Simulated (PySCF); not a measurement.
H3S (SMILES [SH3+]), charge +1, singlet, at a GFN2-xTB geometry.

PySCF was given this input:
```python
from pyscf import gto, scf, dft

mol = gto.M(
    atom='''
S     0.10558214   -0.00190789    0.04613646
H    -0.31822157    0.99705449   -0.76565970
H    -0.35082551   -0.98045104   -0.77282250
H    -1.02026722    0.01392277    0.80029891
''',
    basis='def2-svp',
    charge=1,
    verbose=4,
)

mf = dft.RKS(mol)
mf.xc = 'wb97x_v'
mf = mf.density_fit(auxbasis='def2-universal-jkfit')
mf.kernel()
```

**Question.** What is the computed total energy (PySCF with DF-WB97X-V/def2-SVP)?

**Answer.** -399.4808 Eh

**Question.** Estimate the nuclear repulsion energy that DF-WB97X-V/def2-SVP returns for this input.

**Answer.** 19.5458 Eh

**Question.** Give the HOMO-LUMO gap at the level DF-WB97X-V/def2-SVP.

**Answer.** 16.43 eV

**Question.** Estimate the number of basis functions that DF-WB97X-V/def2-SVP returns for this input.

**Answer.** 33
